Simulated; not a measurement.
Energy profile

The step: C₂H₉NSi (CN[SiH2]C) → CH₅NSi ([CH3][N][SiH2]) + CH₄; bonds formed: C2–H5; bonds broken: Si1–C2, N3–H5 (atoms numbered as in the saddle structure below).

Si1  (-0.267, 0.173, 0.976)
C2  (0.164, 1.907, -0.147)
N3  (0.063, -0.790, -0.282)
C4  (0.082, -2.158, -0.685)
H5  (0.275, 0.699, -0.560)
H6  (0.662, 0.502, 2.104)
H7  (-1.645, 0.435, 1.507)
H8  (-0.257, 2.255, -1.093)
H9  (-0.512, 2.329, 0.615)
H10  (1.165, 2.300, 0.016)
H11  (0.238, -2.232, -1.767)
H12  (-0.859, -2.685, -0.470)
H13  (0.890, -2.735, -0.213)
(Å)

Electronic energies by CCSD(T) at an estimated basis limit (MP2 extrapolated from triple and quadruple zeta, plus CCSD(T) − MP2 in triple zeta), on PBE0-D4/def2-TZVP structures; C2H9NSi, closed shell; no counterpoise correction. Basis: def2-TZVPP and def2-QZVPP; cores frozen in the correlated methods. Extrapolation: Hartree–Fock as exp(−7.88 √X), correlation as X^−2.97.

(1) Give the profile in eV, counted from the start structure. (Judge from chemistry; the value comes from the calculation.)

The T1 diagnostic stays at or below 0.017. The restricted Hartree–Fock reference is unstable towards an unrestricted one at one or more of these structures.

## Answers

(1) Computed:
```tsv
point	eV
start structure	0.000
saddle	3.666
end structure	2.151
separated: CH5NSi (linked as [CH3][N][SiH2]; Si1, N3, C4, H6, H7, H11, H12, H13; singlet) + CH4 (C2, H5, H8, H9, H10; singlet)	2.198
```

For scale, one of the runs: CCSD(T)/def2-TZVPP, 261 basis functions, launched by `dft run in.yaml --threads 4 --pin off --events-out ev --progress --plain --max-ram 9574MiB`. The run took 3.8 min on 4 CPU threads of an AMD EPYC (shared host), with 6.1 GiB of host memory at its peak.
